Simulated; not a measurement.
A set of 12 reactions (isomerisation), with CCSD(T)/CBS values in kJ/mol:

```json
{"reaction": "`C=COCOC` → `C1COCOC1`", "ΔE": "-81.9"}
{"reaction": "`C=C=C(C)I` → `CC1=C(I)C1`", "ΔE": "74.0"}
{"reaction": "`BC1C=CN1` → `BNC=C=C`", "ΔE": "-139.0"}
{"reaction": "`N[SiH2]C(N)[SiH3]` → `NC([SiH3])N[SiH3]`", "ΔE": "69.2"}
{"reaction": "`CC(=N)[SiH3]` → `N/C=C/[SiH3]`", "ΔE": "-14.3"}
{"reaction": "`CC(O)O` → `OCCO`", "ΔE": "47.9"}
{"reaction": "`C[SiH](O)[SiH2]O` → `CO[SiH2]O[SiH3]`", "ΔE": "-40.5"}
{"reaction": "`BC[SiH2]N=C=C` → `BC(C)([SiH3])C#N`", "ΔE": "4.0"}
{"reaction": "`CO[SiH](F)[SiH3]` → `FC([SiH3])O[SiH3]`", "ΔE": "227.2"}
{"reaction": "`O=CS[SiH3]` → `O[SiH2]C=S`", "ΔE": "-36.6"}
{"reaction": "`CN[SiH](O)Br` → `N[SiH](O)CBr`", "ΔE": "82.7"}
{"reaction": "`C/C=C\\C[SiH3]` → `CC/C=C/[SiH3]`", "ΔE": "-0.3"}
```

Computed with an electronic-structure code on PBE0-D4/def2-TZVP structures; ΔE is electronic, products minus reactants. CCSD(T)/CBS is the MP2 limit (def2-TZVPP, def2-QZVPP) plus CCSD(T) − MP2 in def2-TZVPP, frozen cores. This one scheme is used for every species. Double bonds are as drawn, so ΔE can hold a change between cis and trans. DFT in def2-TZVPP. B3LYP here is the variant with VWN-RPA as its local correlation; programs differ in this. Elements past krypton have def2 core potentials. For Br, I outer-core shells are correlated without core-valence functions, which leaves a few kJ/mol of doubt a bond. Scalar relativity is left out up to krypton. One conformer a species, not always the lowest.

(1) Give the mean, mean absolute and largest difference (level minus CCSD(T)/CBS, kJ/mol) for: PBE-D4, r2SCAN-D4, PBE0-D4, ωB97X-V, ωB97M-V, B2PLYP, r2SCAN, B3LYP, CCSD/def2-TZVPP, HF/def2-QZVPP, MP2/def2-QZVPP, SCS-MP2/def2-QZVPP, HF/CBS(def2), CCSD/CBS(def2). (An estimate is asked.)

The largest T1 diagnostic in the set is 0.017, for `O=CS[SiH3]` (customary mark 0.02).

CCSD(T)/CBS is a level of theory with its own doubt, and the functionals carry their triple-zeta basis error, so these figures describe this set and don't rank the functionals.

## Answers

(1) The program gave:
```csv
level,mean,mean absolute,largest
PBE-D4,6.8,11.5,34.8
r2SCAN-D4,5.2,7.8,29.7
PBE0-D4,4.1,10.3,25.3
ωB97X-V,0.2,7.0,22.1
ωB97M-V,0.7,4.4,-12.6
B2PLYP,0.6,6.3,15.0
r2SCAN,5.2,7.8,30.6
B3LYP,2.0,11.4,32.5
CCSD/def2-TZVPP,-2.5,3.3,-9.2
HF/def2-QZVPP,-5.2,14.8,-50.0
MP2/def2-QZVPP,-0.2,5.4,19.7
SCS-MP2/def2-QZVPP,-2.3,3.5,-14.7
HF/CBS(def2),-5.2,14.9,-50.0
CCSD/CBS(def2),-1.2,2.1,-7.9
```

Wall times of runs on species here (8 to 15 atoms): PBE-D4/def2-TZVPP single point (24 runs), 1.9 to 14 s each on 2 to 4 threads, plus one NVIDIA H100 GPU for 4 of the runs; wB97X-V/def2-TZVPP single point (24 runs), 2.2 to 14 s each on 2 to 4 threads, plus one NVIDIA H100 GPU for 4 of the runs; MP2/def2-QZVPP single point (23 runs), 2.9 to 49 s each on 2 to 4 threads, plus one NVIDIA H100 GPU for 6 of the runs; CCSD(T)/def2-TZVPP single point (24 runs), 3.4 s to 20 min each on 2 to 4 threads, plus one NVIDIA H100 GPU for 7 of the runs. They ran on various AMD EPYC, Arm Neoverse and Intel Xeon processors. The hosts and some GPUs were shared, so the times are rough. The program was a development build.
